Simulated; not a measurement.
All-electron atom: Mc in [Rn] 5f14 6d10 7s2 7p3 (a chosen configuration; the ground configuration is not known). Method: scalar-relativistic Kohn-Sham, PBE, spin-unpolarised, spherical densities, finite nucleus; Fermi nuclear charge, rms radius 6.1 fm (estimated from 0.836 A^(1/3) + 0.57 fm); hard spherical wall at 7 bohr; computed with a radial shooting solver on a logarithmic mesh with Libxc functionals.

Normalised radial functions P(r) = r R(r), r in bohr:

| r | 5f | 6p | 7d |
|---|---|---|---|
| 0.002033 | 0.0000 | 0.0209 | 0.0001 |
| 0.002367 | 0.0000 | 0.0261 | 0.0001 |
| 0.002756 | 0.0000 | 0.0324 | 0.0001 |
| 0.003234 | 0.0000 | 0.0406 | 0.0002 |
| 0.003765 | 0.0000 | 0.0502 | 0.0003 |
| 0.004383 | 0.0000 | 0.0618 | 0.0005 |
| 0.005102 | 0.0001 | 0.0755 | 0.0007 |
| 0.005987 | 0.0001 | 0.0927 | 0.0010 |
| 0.00697 | 0.0002 | 0.1117 | 0.0014 |
| 0.008115 | 0.0003 | 0.1332 | 0.0021 |
| 0.009447 | 0.0006 | 0.1569 | 0.0030 |
| 0.011 | 0.0010 | 0.1820 | 0.0043 |
| 0.01291 | 0.0018 | 0.2083 | 0.0063 |
| 0.01502 | 0.0030 | 0.2311 | 0.0088 |
| 0.01749 | 0.0050 | 0.2485 | 0.0122 |
| 0.02036 | 0.0082 | 0.2565 | 0.0168 |
| 0.0237 | 0.0135 | 0.2502 | 0.0226 |
| 0.02782 | 0.0225 | 0.2225 | 0.0301 |
| 0.03238 | 0.0360 | 0.1719 | 0.0387 |
| 0.0377 | 0.0565 | 0.0954 | 0.0481 |
| 0.04389 | 0.0869 | -0.0044 | 0.0576 |
| 0.05109 | 0.1307 | -0.1184 | 0.0658 |
| 0.05996 | 0.1952 | -0.2351 | 0.0706 |
| 0.0698 | 0.2768 | -0.3174 | 0.0690 |
| 0.08126 | 0.3786 | -0.3434 | 0.0588 |
| 0.0946 | 0.4967 | -0.2902 | 0.0384 |
| 0.1101 | 0.6203 | -0.1508 | 0.0082 |
| 0.1292 | 0.7354 | 0.0666 | -0.0304 |
| 0.1505 | 0.8019 | 0.2854 | -0.0659 |
| 0.1752 | 0.7938 | 0.4396 | -0.0901 |
| 0.2039 | 0.6816 | 0.4554 | -0.0928 |
| 0.2374 | 0.4491 | 0.2958 | -0.0679 |
| 0.2786 | 0.0836 | -0.0284 | -0.0139 |
| 0.3243 | -0.3378 | -0.3777 | 0.0511 |
| 0.3775 | -0.7651 | -0.6220 | 0.1086 |
| 0.4395 | -1.1207 | -0.6394 | 0.1367 |
| 0.5117 | -1.3388 | -0.3894 | 0.1204 |
| 0.6004 | -1.3859 | 0.0870 | 0.0548 |
| 0.699 | -1.2716 | 0.5891 | -0.0376 |
| 0.8138 | -1.0513 | 0.9819 | -0.1337 |
| 0.9473 | -0.7868 | 1.1670 | -0.2073 |
| 1.112 | -0.5208 | 1.1245 | -0.2392 |
| 1.294 | -0.3165 | 0.9225 | -0.2176 |
| 1.507 | -0.1726 | 0.6570 | -0.1484 |
| 1.754 | -0.0838 | 0.4084 | -0.0420 |
| 2.042 | -0.0358 | 0.2213 | 0.0885 |
| 2.396 | -0.0125 | 0.0993 | 0.2373 |
| 2.79 | -0.0039 | 0.0394 | 0.3761 |
| 3.248 | -0.0010 | 0.0132 | 0.4976 |
| 3.781 | -0.0002 | 0.0036 | 0.5818 |
| 4.401 | 0.0000 | 0.0008 | 0.6017 |
| 5.165 | 0.0000 | 0.0001 | 0.5207 |
| 6.013 | 0.0000 | 0.0000 | 0.3199 |
| 7 | 0.0000 | 0.0000 | 0.0000 |

5f: eigenvalue -111.13 eV, 1 radial node at r = 0.288 bohr, <r> = 0.656 bohr, 90 % of the charge inside 0.980 bohr. 6p: eigenvalue -85.052 eV, 4 radial nodes at r = 0.0436, 0.123, 0.275, 0.585 bohr, <r> = 1.08 bohr, 90 % of the charge inside 1.53 bohr. 7d (empty): eigenvalue 4.582 eV, 4 radial nodes at r = 0.114, 0.288, 0.659, 1.85 bohr, <r> = 4.19 bohr, 90 % of the charge inside 5.57 bohr.

Cost: the run behind this needed 0.21 s of wall time on one thread (processor not recorded).
